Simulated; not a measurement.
Reactions of `CN(C)CO`.

Computed with an electronic-structure code on PBE0-D4/def2-TZVP structures; ΔE is electronic, products minus reactants. CCSD(T)/CBS adds triple-zeta CCSD(T) − MP2 to the extrapolated MP2 energy (def2 sets, frozen cores). This one scheme is used for every species, atoms too. Functionals use def2-TZVPP. No spin–orbit coupling; open shells (•) take unrestricted orbitals. Spin–orbit coupling would lower the free atoms: a little for C, O. One conformer a species, not always the lowest. Close contacts that the SMILES don't draw, and that count in the energies: B···O 1.69 Å in `OCBBCl`.

| reaction | ωB97X-V (eV) | MP2/CBS(def2) (eV) | ωB97M-V (eV) |
| --- | --- | --- | --- |
| `CN(C)CO` → `CNC(C)O` | -0.33 | -0.35 | -0.34 |
| `CN(C)CO` → `[CH2]` (triplet) + `CNCO` | 4.46 | 4.48 | 4.37 |
| `CN(C)CO` → `CNCOC` | 0.18 | 0.27 | 0.20 |
| `CN(C)CO` → `[CH2]O`• + `C[N]C`• | 3.65 | 4.13 | 3.69 |
| `CN(C)CO` + `BBCl` → `OCBBCl` + `CNC` | -0.21 | -0.27 | -0.28 |
| `CN(C)CO` + `C[SiH2]C` → `C[SiH](C)CO` + `CNC` | -0.01 | -0.03 | -0.04 |
| `CN(C)CO` → `CCOCN` | -0.24 | -0.19 | -0.24 |
| `CN(C)CO` + `S[SiH](Cl)Cl` → `CS[SiH](Cl)Cl` + `CNCO` | -0.10 | -0.13 | -0.11 |
| `CN(C)CO` → 3 C• + 9 H• + N• + O• | 54.95 | 55.48 | 55.00 |
| `CN(C)CO` + `C=C(O)Cl` → `C=C(Cl)OC` + `CNCO` | 0.26 | 0.32 | 0.27 |

Give the CCSD(T)/CBS values in the same order. (Estimate.)

The calculation gave: -0.35, 4.34, 0.23, 3.78, -0.24, -0.03, -0.22, -0.11, 54.83, 0.27 eV.

Largest T1 diagnostic: 0.016, for `[CH2]O`•.

Wall-clock times of runs on species here (3 to 15 atoms): PBE0-D4/def2-TZVPP single point (17 runs), 0.5 to 9.5 s each; wB97X-V/def2-TZVPP single point (17 runs), 0.96 to 22 s each; PBE0-D4/def2-TZVP relaxation (17 runs), 2.4 s to 1.7 min each; PBE0-D4/def2-TZVP vibrational analysis (12 runs), 1.9 s to 8.4 min each. They ran on 2 to 4 threads of various AMD EPYC, Arm Neoverse and Intel Xeon processors (where recorded). Some hosts were shared, and the program was a development build.
